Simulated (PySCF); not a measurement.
## Computed structure and properties of [AuCl2(H2O)2]−

System: [AuCl2(H2O)2]− (singlet); start: template (C2v). Method: PySCF 2.14.0, RKS r2SCAN, Au def2-SVP with ECP60, Cl def2-SVP, O def2-SVP, H def2-SVP; non-relativistic Hamiltonian with scalar-relativistic core potentials where named; density fitting; no spin-orbit coupling.

Input of the relaxation:

```python
mol = gto.M(atom='''
Au    -0.00000    -0.00000    -0.14960
Cl     1.25640     1.25640     1.10680
Cl    -1.25640    -1.25640     1.10680
O      1.14320    -1.14320    -1.29280
H      0.93930    -2.02830    -1.63340
H      2.02830    -0.93930    -1.63340
O     -1.14320     1.14320    -1.29280
H     -0.93930     2.02830    -1.63340
H     -2.02830     0.93930    -1.63340''',
    basis={'Au': 'def2-SVP', 'Cl': 'def2-SVP', 'O': 'def2-SVP', 'H': 'def2-SVP'},
    ecp={'Au': 'def2-SVP'},
    charge=-1, spin=0)
mf = dft.RKS(mol, xc='R2SCAN')
mf.grids.atom_grid = (50, 194)
mf = mf.density_fit()  # fitting sets: Au def2-universal-JKFIT, Cl def2-universal-JKFIT, O def2-universal-JKFIT, H def2-universal-JKFIT
mf.conv_tol = 1e-08; mf.max_cycle = 55
mf.kernel(dm0)  # dm0: converged density of the start geometry
# quasi-Newton relaxation in Cartesian coordinates to a largest gradient under 0.00045 Eh/bohr, steps kept in the point group
```

Run from Python with OMP_NUM_THREADS=2; the lines above give its settings. Where DIIS fails, smearing, a level shift and second-order steps follow.
It took 3.7 min on 2 threads of Arm Neoverse V1, with other jobs on the host, from the converged density of the start.

Course of the relaxation:

```json
{"step": "0", "energy above end (eV)": "6.7117", "largest force component within the symmetry (eV/Å)": "3.465"}
{"step": "1", "energy above end (eV)": "4.2831", "largest force component within the symmetry (eV/Å)": "2.441"}
{"step": "2", "energy above end (eV)": "3.2082", "largest force component within the symmetry (eV/Å)": "2.108"}
{"step": "3", "energy above end (eV)": "2.4397", "largest force component within the symmetry (eV/Å)": "2.254"}
{"step": "4", "energy above end (eV)": "1.9869", "largest force component within the symmetry (eV/Å)": "1.774"}
{"step": "5", "energy above end (eV)": "1.8802", "largest force component within the symmetry (eV/Å)": "1.467"}
{"step": "6", "energy above end (eV)": "1.7830", "largest force component within the symmetry (eV/Å)": "1.215"}
{"step": "7", "energy above end (eV)": "1.6049", "largest force component within the symmetry (eV/Å)": "0.977"}
{"step": "29", "energy above end (eV)": "0.0058", "largest force component within the symmetry (eV/Å)": "0.123"}
{"step": "30", "energy above end (eV)": "0.0005", "largest force component within the symmetry (eV/Å)": "0.036"}
{"step": "31", "energy above end (eV)": "0.0004", "largest force component within the symmetry (eV/Å)": "0.093"}
{"step": "32", "energy above end (eV)": "0.0003", "largest force component within the symmetry (eV/Å)": "0.013"}
{"step": "33", "energy above end (eV)": "0.0002", "largest force component within the symmetry (eV/Å)": "0.012"}
{"step": "34", "energy above end (eV)": "0.0000", "largest force component within the symmetry (eV/Å)": "0.002"}
```
(The steps between are left out.)

Relaxed geometry (C2v):

```xyz
9

Au    0.0000    0.0000    0.4754
Cl    1.6334    1.6334    0.4260
Cl   -1.6334   -1.6334    0.4260
O     1.6516   -1.6516   -1.6838
H     0.8079   -1.8638   -1.2537
H     1.8638   -0.8079   -1.2537
O    -1.6516    1.6516   -1.6838
H    -0.8079    1.8638   -1.2537
H    -1.8638    0.8079   -1.2537
```

```json
{"contact": "Au1–Cl2 (Cl)", "Å": "2.310"}
{"contact": "Au1–Cl3 (Cl)", "Å": "2.310"}
{"contact": "Au1–H5 (H2O)", "Å": "2.668"}
{"contact": "Au1–H8 (H2O)", "Å": "2.668"}
```

On the finer grid (75, 302):

| Quantity | Value |
| --- | --- |
| HOMO | -2.00 eV |
| LUMO | 2.94 eV |
| Dipole about the centre of mass | 2.34 D |
| Set of Mulliken populations of Au1 outside the core potential | s 3.04, p 6.40, d 9.74, f 0.01 |
| D3(BJ) dispersion energy (not in the energies) | -0.068 eV |

```tsv
atom	Mulliken (e)	Löwdin (e)	spin (e)
Au1	-0.19	-0.65	0.00
Cl2	-0.42	-0.17	0.00
Cl3	-0.42	-0.17	0.00
O4	-0.34	-0.15	0.00
H5	0.18	0.07	0.00
H6	0.18	0.07	0.00
O7	-0.34	-0.15	0.00
H8	0.18	0.07	0.00
H9	0.18	0.07	0.00
```

No frequency check is given here. The steps kept the symmetry C2v of the start, so a lower state may lie off it.

Taking off one Cl (charge -1, singlet; the rest: singlet) in vacuum, both parts rigid, costs 4.97 eV; the small basis without counterpoise inflates it.

Rigid scan of Cl along the line from its metal, all other atoms held (where the atom bridges, its other bond changes as well):

```json
{"distance to Cl2 (Å)": "2.01", "energy (eV)": "0.922"}
{"distance to Cl2 (Å)": "2.11", "energy (eV)": "0.349"}
{"distance to Cl2 (Å)": "2.21", "energy (eV)": "0.079"}
{"distance to Cl2 (Å)": "2.31", "energy (eV)": "0.000"}
{"distance to Cl2 (Å)": "2.41", "energy (eV)": "0.051"}
{"distance to Cl2 (Å)": "2.51", "energy (eV)": "0.179"}
{"distance to Cl2 (Å)": "2.71", "energy (eV)": "0.559"}
{"distance to Cl2 (Å)": "3.01", "energy (eV)": "1.202"}
{"distance to Cl2 (Å)": "3.41", "energy (eV)": "1.952"}
{"distance to Cl2 (Å)": "3.91", "energy (eV)": "2.616"}
```

Taking off one H2O (charge 0, singlet; the rest: singlet) in vacuum, both parts rigid, costs 0.55 eV; the small basis without counterpoise inflates it.

Rigid scan of H2O along the line from its metal, all other atoms held (where the atom bridges, its other bond changes as well):

```
distance to O4 (Å)  energy (eV)
              2.88        0.080
              2.98        0.032
              3.08        0.007
              3.18        0.000
              3.28        0.005
              3.38        0.018
              3.58        0.059
              3.88        0.134
              4.28        0.225
              4.78        0.307
```

One start shape was tried, so this needn't be the lowest isomer.
